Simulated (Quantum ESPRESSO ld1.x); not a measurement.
Results of a calculation; reference values are marked as such.
All-electron atom: Xe VI in [Kr] 4d10 5s2 5p1. Level of theory: scalar-relativistic Kohn-Sham, LDA (Slater exchange, Perdew-Zunger correlation), spin-polarised, spherical densities, point nucleus; open shells are filled with parallel spins first (ld1.x of Quantum ESPRESSO 7.5).

Normalised radial functions P(r) = r R(r), r in bohr:

r	4d down	5s up
0.003739	0.0001	0.0839
0.005668	0.0004	0.1090
0.008591	0.0014	0.1319
0.01302	0.0043	0.1403
0.01974	0.0131	0.1137
0.02993	0.0373	0.0296
0.04537	0.0982	-0.1088
0.06877	0.2286	-0.2222
0.1042	0.4419	-0.1508
0.1593	0.6407	0.1609
0.2415	0.5240	0.3301
0.366	-0.1341	-0.0704
0.5549	-0.9582	-0.5039
0.8412	-1.1488	-0.0145
1.275	-0.6610	0.8120
1.933	-0.1800	0.7889
2.93	-0.0177	0.2466
4.442	-0.0004	0.0198

4d down: eigenvalue -119.85 eV, 1 radial node at r = 0.343 bohr, <r> = 0.866 bohr, 90 % of the charge inside 1.31 bohr. 5s up: eigenvalue -74.696 eV, 4 radial nodes at r = 0.0331, 0.131, 0.349, 0.847 bohr, <r> = 1.67 bohr, 90 % of the charge inside 2.37 bohr.

Run time: the run behind this took 0.77 s (wall time) on one thread (processor not recorded).
